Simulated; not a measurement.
Gas-phase electronic energies from the program, PBE0-D4/def2-TZVP geometries. CBS: MP2 limit from def2 TZ/QZ plus the TZ coupled-cluster correction, frozen cores. Functionals use def2-TZVPP. For Br outer-core shells are correlated without core-valence functions, which leaves a few kJ/mol of doubt a bond. Scalar relativity is left out up to krypton. One conformer a species, not always the lowest.

Reaction (ligand exchange at the Si–Br bond): `Cl[SiH2]Br` + CH₃NH₂ → `CN[SiH2]Cl` + HBr

`Cl[SiH2]Br`:

Z-matrix (Å, degrees):
```
Si
Cl 1 2.041
Br 1 2.206 2 110.4
H 1 1.476 2 108.5 3 -118.6
H 1 1.476 2 108.5 3 118.6
```

CH₃NH₂:

Cartesian coordinates in Å:
```
C -0.387 0.414 0.041
N 0.389 -0.812 0.119
H 0.074 1.227 -0.539
H -0.574 0.790 1.049
H -1.361 0.198 -0.405
H 1.293 -0.636 0.540
H 0.566 -1.182 -0.805
```

`CN[SiH2]Cl`:

Cartesian coordinates in Å:
```
C 0.496 0.683 1.131
N 0.402 -0.479 0.269
Si -0.695 -0.612 -1.019
Cl -0.309 0.645 -2.624
H 1.188 1.444 0.753
H 0.814 0.396 2.137
H -0.488 1.149 1.223
H 1.256 -1.011 0.214
H -0.624 -1.993 -1.542
H -2.041 -0.223 -0.543
```

HBr:

Cartesian coordinates in Å:
```
Br -0.371 -0.590 0.139
H 0.371 0.590 -0.139
```

| level | ΔE (kcal/mol) | difference from CCSD(T)/CBS |
| --- | --- | --- |
| B97M-V | 5.9 | -0.3 |
| r2SCAN0-D4 | 6.4 | 0.2 |
| B2PLYP | 5.8 | -0.4 |
| PBE | 7.1 | 0.9 |
| r2SCAN | 6.5 | 0.3 |
| r2SCANh | 6.6 | 0.4 |
| RPA@PBE/def2-TZVPP | 4.7 | -1.5 |
| CCSD/def2-SVP | 4.1 | -2.1 |
| HF/CBS(def2) | 6.4 | 0.2 |
| CCSD/CBS(def2) | 6.3 | 0.1 |
| CCSD(T)/CBS | 6.2 | 0 |

Largest T1 diagnostic among the species: 0.010.

At CCSD(T), def2-SVP lies −2.3 kcal/mol from the extrapolated value and def2-TZVPP −1.3 kcal/mol. In def2-TZVPP, CCSD(T) changes the Hartree–Fock value by −1.6 kcal/mol (the triples alone add −0.1 kcal/mol) and MP2 changes it by −0.9 kcal/mol. Leaving LDA and LC-ωPBE aside and taking each functional with its dispersion term where it has one, the values, not all of them listed here, spread over 2.6 kcal/mol, from CAM-B3LYP-D4 to HSE06-D4. LDA lies −2.9 kcal/mol from PBE without D4.

CCSD(T)/CBS has its own doubt, a few kJ/mol and more with outer-core shells, so smaller differences from it don't rank the levels.

Wall times of runs on species here (2 to 10 atoms): LC-wPBE/def2-TZVPP single point, 0.55 s; PBE0-D4/def2-TZVPP single point (4 runs), 0.5 to 3.6 s each; B3LYP-D4/def2-TZVPP single point (4 runs), 0.55 to 6 s each; HSE06-D4/def2-TZVPP single point (2 runs), 2.8 to 4 s each; PBE0-D4/def2-TZVP relaxation (4 runs), 2.5 to 29 s each; PBE0-D4/def2-TZVP vibrational analysis (4 runs), 3.5 s to 2.5 min each. They ran on 2 threads of AMD EPYC 7R13 (where recorded). Some hosts were shared, so the times are rough. The program was a development build.
